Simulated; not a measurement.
Neutral meitnerium, 109 electrons, occupied as [Rn] 5f14 6d7 7s2 (a chosen configuration; the ground configuration is not known).

Calculated with a radial shooting solver on a logarithmic mesh with Libxc functionals: Dirac Kohn-Sham, RPBE, spin-unpolarised, spherical densities, finite nucleus; open shells are shared between the two j in proportion to 2j + 1; Fermi nuclear charge, rms radius 6.02 fm (estimated from 0.836 A^(1/3) + 0.57 fm).

Energy parts (hartree):
total: -43951.4447
kinetic: 60897.8220
electron-nucleus: -120015.5048
Hartree: 15832.4402
exchange-correlation: -666.2022

Orbitals (lengths in bohr, moments of r in powers of bohr; <r^-3> diverges for s and p1/2):
orbital  occ.  eigenvalue (hartree)  <r^-3>  small-component weight
1s1/2       2             -6533.542       -                1.92e-01
2s1/2       2             -1309.665       -                4.71e-02
2p1/2       2             -1274.527       -                4.76e-02
2p3/2       4             -932.9258   66680                3.67e-02
3s1/2       2             -347.9193       -                1.65e-02
3p1/2       2             -330.8257       -                1.66e-02
3p3/2       4             -248.7682   17880                1.33e-02
3d3/2       4             -221.9149    3234                1.32e-02
3d5/2       6             -207.4072    2204                1.25e-02
4s1/2       2             -97.57644       -                6.37e-03
4p1/2       2             -89.28520       -                6.29e-03
4p3/2       4             -66.17512    5172                5.04e-03
4d3/2       4             -53.22770   909.9                4.81e-03
4d5/2       6             -49.38585   598.5                4.55e-03
4f5/2       6             -32.36428   161.2                4.20e-03
4f7/2       8             -31.24747   146.8                4.09e-03
5s1/2       2             -24.39726       -                2.36e-03
5p1/2       2             -20.75680       -                2.26e-03
5p3/2       4             -14.30831    1434                1.75e-03
5d3/2       4              -8.99646   225.0                1.51e-03
5d5/2       6              -8.06925   144.8                1.41e-03
5f5/2       6              -1.91069   27.09                9.68e-04
5f7/2       8              -1.73018   24.13                9.27e-04
6s1/2       2              -4.07840       -                6.59e-04
6p1/2       2              -2.83340       -                5.66e-04
6p3/2       4              -1.60560   251.9                3.76e-04
6d3/2     2.8              -0.26711   21.01                1.86e-04
6d5/2     4.2              -0.18599   12.01                1.55e-04
7s1/2       2              -0.29618       -                8.65e-05

The highest occupied level is 6d5/2 at -5.061 eV. The electron density at the nucleus is 2.677e+07 e/bohr^3. The density falls to 0.001 e/bohr^3 at r = 4.55 bohr.

Run time: the calculation behind this took 0.21 s on one thread (processor not recorded).
